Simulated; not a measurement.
Results of a calculation; reference values are marked as such.
Neutral thorium, 90 electrons, occupied as [Rn] 6d2 7s2 (the NIST ground configuration). Level of theory: Dirac Kohn-Sham, LDA (Slater exchange, Perdew-Wang correlation), spin-unpolarised, spherical densities, point nucleus; open shells are shared between the two j in proportion to 2j + 1 (a radial shooting solver on a logarithmic mesh with Libxc functionals).

Normalised radial functions P(r) = r R(r) (large component), r in bohr:

```
   r/bohr * 5d5/2, o 6p1/2, + 7s1/2 (the largest magnitude, 1.2, reaches the edge; | marks zero, & curves that meet)
 0.001715                             &+
 0.002772                             *&
 0.004444                             *&
 0.007182                             *+o
  0.01161                             *+ o
  0.01876                             +*  o
  0.03031                            +|  *o
  0.04899                            +|o    *
  0.07917                         o   |+        *
   0.1269                         o   | +    *
   0.2051                     *     + |    o
   0.3315                *           +|   o
   0.5357                  o          |   +      *
   0.8657                           + o                          *
    1.399                       +     |             *     o
    2.261                             | *   +      o
    3.625                             *  o         +
    5.858                             &      +
    9.467                             &+
```

5d5/2: eigenvalue -87.699 eV, 2 radial nodes at r = 0.163, 0.449 bohr, <r> = 0.943 bohr, 90 % of the charge inside 1.37 bohr. 6p1/2: eigenvalue -29.378 eV, 4 radial nodes at r = 0.0543, 0.160, 0.375, 0.858 bohr, <r> = 1.72 bohr, 90 % of the charge inside 2.47 bohr. 7s1/2: eigenvalue -4.568 eV, 6 radial nodes at r = 0.0160, 0.0655, 0.168, 0.370, 0.792, 1.82 bohr, <r> = 4.05 bohr, 90 % of the charge inside 5.89 bohr.

The run behind this needed 0.19 s on one thread of Intel Xeon Platinum 8375C. The host was shared, so the time is rough.
